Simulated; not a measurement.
Reactions of `B[SiH](C)CF`.

Gas-phase electronic energies from the program, PBE0-D4/def2-TZVP geometries. CBS: MP2 limit from def2 TZ/QZ plus the TZ coupled-cluster correction, frozen cores. This one scheme is used for every species, atoms too. DFT in def2-TZVPP. Open shells (•) are unrestricted, without spin–orbit coupling. Spin–orbit coupling would lower the free atoms: a little for B, C, F, Si. For Br outer-core shells are correlated without core-valence functions, so the limit isn't a true one: a few kJ/mol of doubt a bond, and 10 to 20 or more in all where bonds break to atoms. Scalar relativity is left out up to krypton. One conformer a species, not always the lowest.

| reaction | B2PLYP (kcal/mol) | CCSD/CBS(def2) (kcal/mol) |
| --- | --- | --- |
| `B[SiH](C)CF` → B• + 2 C• + F• + 8 H• + Si• | 1085.7 | 1082.9 |
| `B[SiH](C)CF` + `COB(F)F` → `BB(F)OC` + `C[SiH](F)CF` | -0.3 | -0.2 |
| `B[SiH](C)CF` + `N=CO` → `O/C=N/CF` + `B[SiH2]C` | 2.5 | 3.6 |
| `B[SiH](C)CF` + `OC[SiH2]S` → `C[SiH](S)CO` + `B[SiH2]CF` | -1.4 | -1.0 |
| `B[SiH](C)CF` + `FC(Cl)Br` → `B[SiH](C)Cl` + `FCC(F)Br` | -39.7 | -40.9 |
| `B[SiH](C)CF` + `[SiH3]BCl` → `B[SiH](C)B[SiH3]` + `FCCl` | 34.3 | 33.9 |
| `B[SiH](C)CF` → `B[SiH](F)CC` | -46.5 | -47.7 |
| `B[SiH](C)CF` + `[CH3][AlH][AlH][F]` → `C[SiH](F)CF` + `[BH2][AlH][AlH][CH3]` | 12.2 | 12.1 |
| `B[SiH](C)CF` + `C#COC[SiH3]` → `B[SiH](C)C#C` + `FCOC[SiH3]` | -25.8 | -27.0 |
| `B[SiH](C)CF` + `C#C` → `B[SiH](C)C#C` + `CF` | -14.7 | -14.1 |

**Question.** Give the CCSD(T)/CBS values in the same order. (Estimate.)

**Answer.** The program gave: 1094.8, -0.2, 3.7, -1.4, -40.2, 33.3, -47.3, 12.2, -27.1, -14.2 kcal/mol.

Largest T1 diagnostic: 0.015, for `B[SiH](C)B[SiH3]`.

Wall times of runs on species here (4 to 15 atoms): PBE0-D4/def2-TZVPP single point (24 runs), 0.4 to 4.3 s each; PBE0-D4/def2-TZVP vibrational analysis (17 runs), 6 s to 3.7 min each. They ran on 2 to 4 threads of various AMD EPYC, Arm Neoverse and Intel Xeon processors (where recorded). Some hosts were shared, so the times are rough. The program was a development build.
